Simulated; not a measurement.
Problem. These are the eigenvalues of the occupied orbitals of an atom or ion with whole-number occupations (eV). Method: Dirac Kohn-Sham, BLYP, spin-unpolarised, spherical densities, finite nucleus; Fermi nuclear charge, rms radius of each element as measured or else 0.836 A^(1/3) + 0.57 fm; computed with a radial shooting solver on a logarithmic mesh with Libxc functionals.

| orbital | eigenvalue |
|---|---|
| 1s1/2 | -98372.71 |
| 2s1/2 | -17904.84 |
| 2p1/2 | -17237.65 |
| 2p3/2 | -14486.49 |
| 3s1/2 | -4396.893 |
| 3p1/2 | -4091.829 |
| 3p3/2 | -3469.629 |
| 3d3/2 | -2970.491 |
| 3d5/2 | -2840.201 |
| 4s1/2 | -1054.375 |
| 4p1/2 | -919.4958 |
| 4p3/2 | -763.0725 |
| 4d3/2 | -543.8354 |
| 4d5/2 | -514.6927 |
| 4f5/2 | -228.4827 |
| 4f7/2 | -221.4406 |
| 5s1/2 | -209.4525 |
| 5p1/2 | -160.4907 |
| 5p3/2 | -127.7358 |
| 5d3/2 | -57.4539 |
| 5d5/2 | -53.0262 |
| 6s1/2 | -30.2361 |
| 6p1/2 | -18.5180 |
| 6p3/2 | -14.5816 |

Which element is it, and in what charge state? The configuration may be excited. Open shells, if any, fill j = l - 1/2 first.

Solution. Z = 86, radon, charge +1: Rn+ in [Hg] 6p5. The list shows which subshells hold electrons but not how many an open one holds; the 1s level, -3615.1 hartree, gives Z - s = 85.0 by -(Z - s)^2/2, which with screening and relativity narrows Z to a few neighbours, and the depths of the outer levels then fix element, charge and occupations together.

Time and hardware: the calculation behind this took 0.22 s (wall time) on one thread (processor not recorded).
